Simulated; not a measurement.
Input:

Input:
```yaml
crystal:
  periodic: [false, false, false]
  atoms:
    - {symbol: C, position_ang: [0.01425900, -0.00055452, -0.74078245]}
    - {symbol: O, position_ang: [0.00715209, 0.00561026, 0.56769156]}
    - {symbol: H, position_ang: [0.88752270, 0.26011238, 0.88741297]}
    - {symbol: H, position_ang: [-1.03029347, -0.30166734, -0.98425072]}
basis:
  gaussian:
    orbitals: def2-TZVP
hamiltonian:
  xc: {name: wB97X-V}
relax: {f_tol: 0.003, max_steps: 100}
```

Problem. Which total energy does the run end on?

Solution. -114.42751 Eh (wB97X-V/def2-TZVP). The basis has 74 functions.
